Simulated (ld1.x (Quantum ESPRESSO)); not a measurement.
Pseudopotential generation for curium (Cm): TM semilocal, LDA (PZ), scalar-relativistic.

ld1.x (Quantum ESPRESSO) 7.5 input, shortened:

```
&input
   title='Cm', zed=96., rel=1, dft='PZ', iswitch=3,
   config='[Rn] 5f7 6d1 7s2 7p0'
 /
 &inputp
   pseudotype=1, tm=.true., lloc=1,
   nlcc=.false.
 /
4
7S  1  0   2.00   0.00  3.20  3.20  0.0
6D  3  2   1.00   0.00  4.10  4.10  0.0
5F  4  3   7.00   0.00  1.40  1.40  0.0
7P  2  1   0.00   0.00  4.05  4.05  0.0
 &test
   configts(1)='5f7 6d1 7s2 7p0'
 /
```

(1) Estimate the cutoffs (Ry, on a coarse ladder) from which the occupation-weighted sum of valence levels, in a spherical-Bessel basis at the reference potential, stays within 10 and 1 mRy of its value at 400 Ry.

(2) Which valence shell sets the plane-wave cutoff?

(3) Tests: 5f7 6d1 7s1 7p0; 5f7 6d1 7s0 7p0; 5f7 6d0 7s0 7p0; 5f7 6d1 7s0 7p1; 5f6 6d1 7s2 7p0; 5f7 6d1 7s1.5 7p0; 5f7 6d1 7s0 7p2. Which has the largest error in its energy relative to the reference configuration, and how large is it?

Answers

(1) 140 Ry and 160 Ry.

(2) 5f: its level needs 140 Ry to come within 1 mRy, against 10 Ry for 7s.

(3) 5f6 6d1 7s2 7p0, with -510 meV (all-electron minus pseudo) on +12.71 eV.

Time and hardware: the run behind this took 3.2 s of wall time on one thread (processor not recorded).
